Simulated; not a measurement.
The gradient vanishes at this geometry of LaF2.

```xyz
3

La     0.0000     0.0000     0.0000
F      0.0000     0.0000     2.1810
F      0.0000     0.0000    -2.1810
```
Charge 0, spin multiplicity 2.

### Question
Minimum or saddle, according to PBE/def2-TZVP with def2 ECPs, unrestricted as run?

### Answer
Saddle of order 2, 124i, 107i cm⁻¹. Harmonic wavenumbers (cm⁻¹): 124i, 107i, 494, 496. The two imaginary modes are the bends, which would be degenerate in a cylindrically symmetric state; their splitting points to a solution that breaks this symmetry or to numerical error in the Hessian. The lowest imaginary mode moves mainly F2, F3. Stepping along it and relaxing lowers the energy by 13.3 kcal/mol: the bonds are kept, in a shape that is bent, 109° (that point against this one: F–La 2.12 against 2.18 Å; sorted bond angles differing by up to 71°, perhaps another electronic state), and the point group is then C2v (minimum). At the final point <S²> = 0.75. Spin–orbit coupling is left out, which matters for heavy atoms. The multiplicity was held at 2; other spin states were not compared, and one may lie lower.
